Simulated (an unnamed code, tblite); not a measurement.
Removing and adding an electron: tetracene (C18H12). Charge 0, multiplicity 1. Geometry: PBE-D4/def2-SVP. The unnamed code, gas phase; energy differences of separate SCF runs; the oxidised species was run as a doublet alone; the reduced species was run as a doublet alone.

```
atom    x (Å)    y (Å)    z (Å)
  C1   4.8683  -0.4136   0.8869
  C2   4.8136   1.0045   0.6911
  C3   3.6160   1.6250   0.4045
  C4   2.3995   0.8702   0.2955
  C5   1.1675   1.4739   0.0055
  C6  -0.0278   0.7228  -0.1002
  C7  -1.2753   1.3249  -0.3922
  C8  -2.4551   0.5740  -0.4951
  C9  -3.7240   1.1772  -0.7907
 C10  -4.8685   0.4138  -0.8858
 C11  -4.8138  -1.0044  -0.6905
 C12  -3.6159  -1.6250  -0.4047
 C13  -2.3994  -0.8703  -0.2961
 C14  -1.1674  -1.4741  -0.0065
 C15   0.0280  -0.7230   0.0991
 C16   1.2755  -1.3250   0.3915
 C17   2.4551  -0.5741   0.4947
 C18   3.7240  -1.1771   0.7912
 H19   5.8332  -0.8913   1.1150
 H20   5.7373   1.5976   0.7714
 H21   3.5715   2.7150   0.2536
 H22   1.1257   2.5646  -0.1448
 H23  -1.3176   2.4156  -0.5425
 H24  -3.7636   2.2676  -0.9404
 H25  -5.8335   0.8916  -1.1131
 H26  -5.7375  -1.5974  -0.7703
 H27  -3.5714  -2.7151  -0.2541
 H28  -1.1255  -2.5648   0.1437
 H29   1.3178  -2.4157   0.5419
 H30   3.7635  -2.2674   0.9413
```

The xTB rows come from tblite. LC-ωPBE has ω = 0.4 bohr⁻¹. Single mean-field runs in def2-TZVP are fitted with def2-universal-jkfit.

```csv
level,−HOMO (eV),vertical IE (eV),−LUMO (eV),vertical EA (eV),HOMO–LUMO gap (eV),IE − EA (eV),remarks
GFN1-xTB,10.53,12.56,8.96,6.94,1.57,5.62,–
GFN2-xTB,9.54,11.61,7.96,5.90,1.58,5.70,–
PBE-D4/def2-TZVP,4.64,6.57,3.04,1.23,1.59,5.34,HOMO above zero (-1 doublet)
PBE0-D4/def2-TZVP,5.32,6.64,2.39,1.18,2.92,5.46,HOMO above zero (-1 doublet)
LC-ωPBE/def2-TZVP,7.33,6.84,0.71,1.18,6.62,5.66,spin-contaminated (⟨S²⟩ 0.83) (+1 doublet)
```

   A HOMO above zero means that the electron is unbound at that level or that self-interaction error raises the level; the energy of removing that electron tells which. Raw xTB energy differences between charge states are shifted by several eV; the methods need an empirical correction for them. Sets without diffuse functions give affinities that are too small.

Wall time of the runs with 30 atoms in the input: PBE-D4/def2-TZVP single point in the unnamed code (3 runs), 11 to 17 s each on 8 threads; PBE0-D4/def2-TZVP single point in the unnamed code (3 runs), 23 to 42 s each on 8 threads; LC-wPBE/def2-TZVP single point in the unnamed code (3 runs), 26 to 63 s each on 8 threads. They ran on Intel Xeon Platinum 8259CL. The hosts were shared, and the unnamed code was a development build.
